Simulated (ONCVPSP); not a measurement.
# Logarithmic derivatives: Nb, ONCV

```
Element                 : Nb (Z = 41)
Generator               : ONCVPSP 4.0.1
Type                    : optimised norm-conserving Vanderbilt (ONCV)
Functional              : LDA (Perdew-Wang 92)
Relativity              : fully relativistic
Frozen core             : [Kr]
Valence charge          : 5
Reference configuration : 4d4 5s1
Partial waves           : 5s: rc 3.05 bohr, ncon 4, nbas 7, qcut 2.4 1/bohr, 1 projector; p scattering state at 0.09 Ha: rc 3.20 bohr, ncon 4, nbas 7, qcut 2.3 1/bohr, 2 projectors, debl 0.5 Ha; 4d: rc 2.65 bohr, ncon 3, nbas 8, qcut 4.7 1/bohr, 1 projector
Local potential         : polynomial inside 2.15 bohr (lpopt 3, dvloc0 0 Ha)
Core correction         : Teter function, fcfact 3.75, rcfact 1.5
```

Open shells are filled in proportion to 2j + 1.

In the p channel the program set the typed energies aside and used 0.050, 0.550 Ha (j = l + 1/2; the other j can differ).

The phase is arctan(r·R′/R) of the radial function R(r), unwrapped; energies in Ha, scanned from -2 to 5 Ha. A pole is an energy at which the radial function vanishes at the test radius. The pseudo phase is shifted by a multiple of π to meet the all-electron one at the reference energy, and phase errors are pseudo minus all-electron; the curves can meet again beyond the range given. Levels narrower than the energy grid can be missing from the lists of poles.

```csv
channel,radius (bohr),reference energy (Ha),"poles, all-electron","poles, pseudo",unbroken range about the reference energy with phases within 0.05 rad,phase error 1 Ha above the reference energy (rad)
s,3.09,-0.15,"0.68, 3.92","0.70, 3.17",below 1.4,+0.004
p3/2,3.24,0.05,"-1.23, 0.98, 3.95","0.96, 1.51, 4.29",-1.1 to 1.2,-0.016
p1/2,3.24,0.05,"-1.31, 0.93, 3.87","0.92, 1.59, 4.28",-1.2 to 1.2,-0.011
d5/2,2.69,-0.12,"0.17, 2.97","0.18, 3.72",below 0.6,+0.174
d3/2,2.69,-0.12,"0.16, 2.95","0.17, 3.71",below 0.6,+0.184
```

Note: no bound ghost flagged; GHOST(+) flagged for p3/2 at 36.4 eV, p1/2 at 38.5 eV.

Phases in the p1/2 channel:

```
E (Ha)  all-electron   pseudo
 -1.98         1.371   -1.763
 -1.80         1.355   -1.775
 -1.62         1.332   -1.790
 -1.44         1.278   -1.808
 -1.26        -1.757   -1.831
 -1.08        -1.839   -1.861
 -0.90        -1.890   -1.903
 -0.72        -1.956   -1.965
 -0.54        -2.061   -2.068
 -0.36        -2.261   -2.266
 -0.18        -2.733   -2.736
  0.00        -3.625   -3.625
  0.18        -4.203   -4.203
  0.36        -4.444   -4.444
  0.54        -4.568   -4.568
  0.72        -4.645   -4.646
  0.90        -4.703   -4.706
  1.08        -4.753   -4.767
  1.26        -4.803   -4.882
  1.44        -4.862   -7.581
  1.62        -4.946   -7.870
  1.80        -5.098   -7.941
  1.98        -5.497   -8.002
  2.16        -6.634   -8.079
  2.34        -7.336   -8.207
  2.52        -7.557   -8.505
  2.70        -7.657   -9.441
  2.88        -7.715  -10.367
  3.06        -7.755  -10.660
  3.24        -7.784  -10.783
  3.42        -7.807  -10.850
  3.60        -7.827  -10.895
  3.78        -7.845  -10.928
  3.96        -7.862  -10.955
  4.14        -7.879  -10.978
  4.32        -7.897  -11.000
  4.50        -7.917  -11.022
  4.68        -7.941  -11.045
  4.86        -7.972  -11.073
```

The ONCVPSP run behind this took 4.2 s (wall time) on one thread (processor not recorded).
